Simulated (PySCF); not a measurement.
Structure problem from calculated spectra and properties.

Elements present: C, F, H and O. Monoisotopic mass: 114.0292 u.

- NMR, other nuclei: isotropic shieldings of nuclei other than C and H, by class: 285 (1 O), 237 (3 F) ppm [GIAO KT2/pcSseg-2]
- XPS: C1s 291.8, C1s 292.9, C1s 298.4, O1s 539.4, F1s 694.0 (×3) eV [ΔSCF SCAN, pcX-2 on the ionised atom, pcseg-1 elsewhere, spin-free X2C]
- 13C NMR: chemical shifts (computed TMS as zero) by class: 134.7 (1 C), 62.8 (1 C), 43.3 (1 C) ppm [GIAO KT2/pcSseg-2]
- Rotational structure: rotational constants A, B, C: 5.054, 1.461, 1.443 GHz [PBE0-D3(BJ)/def2-SVP]
- 1H NMR: chemical shifts (computed TMS as zero) by class: 3.90 (2 H), 2.12 (2 H), -0.33 (1 H) ppm [GIAO KT2/pcSseg-2]
- Valence photoelectron: vertical ionisation energy: 11.20 eV [ΔSCF wB97X-D/def2-SVPD]
- Dipole: 1.90 D [wB97X-D/def2-SVPD]
- Triplet: lowest triplet excitation (Tamm–Dancoff): 7.25 eV [TDA wB97X-D/def2-SVPD]
- Polarisability: 45.1 au [wB97X-D/def2-SVPD]
- Couplings: largest of the computed one-bond spin–spin couplings (means over like bonds): 19F–13C -342.9 (×3), 13C–1H +147.8 (×2), 13C–1H +135.2 (×2), 17O–1H -70.9, 13C–13C +61.5, 13C–13C +37.0, 17O–13C +20.6 Hz [B3LYP/pcJ-1, spin–dipole term left out for some pairs]

Electronic properties: PySCF, gas phase, density fitting. Levels stand in brackets. Isolated species at its PBE0-D3(BJ)/def2-SVP geometry (one conformer only). NMR values are class means; diastereotopic atoms form classes of their own.

Question: Which formula fits the mass and the elements?

Answer: C3H5F3O (calculated 114.0292). No other formula that holds each of these elements comes within 0.0003 u with a fitting electron parity and a possible valence count.

Question: What is the compound? Reason from the data.

Answer: Numbering: `[OH:1][CH2:2][CH2:3][C:4]([F:5])([F:6])[F:7]`. Its formula, C3H5F3O, gives 0 degrees of unsaturation, so no ring and no π bond. 3 carbons fall into 3 classes; from least to most shielded: CF3 carbon [C4] (134.7 ppm), carbinol carbon (C–OH) [C2] (62.8 ppm), chain CH2 carbon [C3] (43.3 ppm). Hydrogen classes from least to most shielded: 2 H on a carbinol carbon (C–OH), C2 (3.90 ppm), 2 H on a chain CH2 carbon, C3 (2.12 ppm), 1 H on an alcohol oxygen, O1 (-0.33 ppm). The other shieldings belong to: 285 ppm, alcohol oxygen [O1]; 237 ppm, fluorine of a CF3 group [F5/F6/F7]. The couplings run between: -342.9 Hz, fluorine of a CF3 group [F5] and CF3 carbon [C4] (with 2 like pairs); +147.8 Hz, carbinol carbon (C–OH) [C2] and its hydrogen (with 1 like pair); +135.2 Hz, chain CH2 carbon [C3] and its hydrogen (with 1 like pair); -70.9 Hz, alcohol oxygen [O1] and its hydrogen; +61.5 Hz, chain CH2 carbon [C3] and CF3 carbon [C4]; +37.0 Hz, carbinol carbon (C–OH) [C2] and chain CH2 carbon [C3]; +20.6 Hz, alcohol oxygen [O1] and carbinol carbon (C–OH) [C2]. The core levels belong to: C1s 291.8 eV, chain CH2 carbon [C3]; C1s 292.9 eV, carbinol carbon (C–OH) [C2]; C1s 298.4 eV, CF3 carbon [C4]; O1s 539.4 eV, alcohol oxygen [O1]; F1s 694.0 eV, fluorine of a CF3 group [F5/F6/F7]. One atom of each topological class was ionised and stands for its class. The first electron is taken from the HOMO, whose largest Löwdin shares are 0.63 on the alcohol oxygen, 0.14 on the carbinol carbon (C–OH), 0.09 on the chain CH2 carbon and 0.07 on a methylene hydrogen. By its constants the optimised geometry is a nearly prolate symmetric top. Structure: CF3(CH2)2OH (`OCCC(F)(F)F`). Computed isomers that give other values at the same levels: `C[C@H](O)C(F)(F)F` (core binding energies: C1s 291.3, C1s 293.3, C1s 298.2, O1s 539.5, F1s 694.2 (×3) eV); `COCC(F)(F)F` (rotational constant A: 4.604 GHz; this holds for the one conformer computed); `CCOC(F)(F)F` (core binding energies: C1s 291.4, C1s 293.1, C1s 299.7, O1s 540.1, F1s 694.1 (×3) eV). The assignments are read from this structure; whether some other isomer fits the data as well wasn't checked.

The values belong to the conformer `[OH:1][CH2:2][CH2:3][C:4]([F:5])([F:6])[F:7]`: O1–C2–C3–C4 -179°, C2–C3–C4–F5 178°, H–O1–C2–C3 -68°.

Timing: 8 timed runs behind this (inputs of 12 atoms) took 26 to 53 s of wall time each (median 35 s), on one thread of Intel Xeon Platinum 8488C (where recorded). Among them: PBE0-D3(BJ)/def2-SVP geometry optimisation (2 runs), 26 to 35 s each; B3LYP/pcJ-1 indirect spin-spin coupling, 42 s; KT2/pcSseg-2 NMR shielding, 53 s; TDDFT wB97X-D/def2-SVPD, 53 s. This isn't a like-for-like benchmark. Some hosts were shared with other jobs.
